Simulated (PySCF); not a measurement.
An unknown is described by computed data only.

Formula: C7H7FO.

* 13C NMR: chemical shifts (computed TMS as zero) by class: 166.2 (1 C), 135.5 (1 C), 133.8 (1 C), 131.6 (1 C), 129.1 (1 C), 119.8 (1 C), 60.8 (1 C) ppm [GIAO PBE0/pcSseg-1]
* Triplet: lowest triplet excitation (Tamm–Dancoff): 4.17 eV [TDA wB97X-D/def2-SVPD]
* XPS: C1s 290.4, C1s 290.4, C1s 290.5, C1s 290.5, C1s 290.6, C1s 292.4, C1s 292.6, O1s 539.0, F1s 693.0 eV [ΔSCF SCAN, pcX-2 on the ionised atom, pcseg-1 elsewhere, spin-free X2C]
* NMR, other nuclei: isotropic shieldings of nuclei other than C and H, by class: 310 (1 O), 298 (1 F) ppm [GIAO PBE0/pcSseg-1]
* UV, strongest line: among the 10 lowest singlet transitions: S4 at 6.98 eV (178 nm, f = 0.522) [TDDFT wB97X-D/def2-SVPD]
* Rotational structure: rotational constants A, B, C: 2.472, 1.484, 0.941 GHz [PBE0-D3(BJ)/def2-SVP]

Gas-phase values; electronic properties from PySCF, density fitting. Levels stand in brackets. Geometry: PBE0-D3(BJ)/def2-SVP, one conformer, isolated molecule. Each NMR value is the plain mean over a class of atoms that symmetry, rotation or inversion makes alike.

Question: Propose a structure and show how it fits.

Answer: Numbering: `[OH:1][CH2:2][c:3]1[cH:4][cH:5][cH:6][cH:7][c:8]1[F:9]`. Its formula, C7H7FO, gives 4 degrees of unsaturation: 1 ring and 3 π bonds in the structure found (Kekulé form). 7 carbons fall into 7 classes; from least to most shielded: aromatic C–F carbon [C8] (166.2 ppm), substituted aromatic carbon [C3] (135.5 ppm), aromatic CH carbon [C6] (133.8 ppm), aromatic CH carbon [C4] (131.6 ppm), aromatic CH carbon [C5] (129.1 ppm), aromatic CH carbon [C7] (119.8 ppm), carbinol carbon (C–OH) [C2] (60.8 ppm). The other shieldings belong to: 310 ppm, alcohol oxygen [O1]; 298 ppm, aryl fluorine [F9]. The core levels belong to: C1s 290.4 eV, aromatic CH carbon [C5]; C1s 290.4 eV, aromatic CH carbon [C4]; C1s 290.5 eV, aromatic CH carbon [C6]; C1s 290.5 eV, aromatic CH carbon [C7]; C1s 290.6 eV, substituted aromatic carbon [C3]; C1s 292.4 eV, carbinol carbon (C–OH) [C2]; C1s 292.6 eV, aromatic C–F carbon [C8]; O1s 539.0 eV, alcohol oxygen [O1]; F1s 693.0 eV, aryl fluorine [F9]. The hole state at 290.6 eV has ⟨S²⟩ = 0.83 against 0.75, so that value is less sure. The hole state at 292.6 eV has ⟨S²⟩ = 0.84 against 0.75, so that value is less sure. The optimised geometry has point group C1 and is an asymmetric top. Structure: `OCC1=CC=CC=C1F`. Computed isomers that give other values at the same levels: `OCc1ccc(F)cc1` (rotational constant A: 4.705 GHz; this holds for the one conformer computed); `FCOc1ccccc1` (rotational constant A: 4.108 GHz; this holds for the one conformer computed); `Oc1ccc(CF)cc1` (rotational constant A: 4.754 GHz; this holds for the one conformer computed). The assignments are read from this structure; whether some other isomer fits the data as well wasn't checked.

The values belong to the conformer `[OH:1][CH2:2][c:3]1[cH:4][cH:5][cH:6][cH:7][c:8]1[F:9]`: O1–C2–C3–C4 19°, H–O1–C2–C3 64°.

Cost: 7 timed runs behind this (inputs of 16 atoms) took 19 s to 2.9 min of wall time each (median 89 s), on one thread of Arm Neoverse V1 (where recorded). Among them: PBE0/pcSseg-1 NMR shielding, 19 s; PBE0-D3(BJ)/def2-SVP geometry optimisation (4 runs), 54 s to 2.9 min each; TDDFT wB97X-D/def2-SVPD, 2.4 min. Each time covers all that its run computed. Some hosts were shared with other jobs.
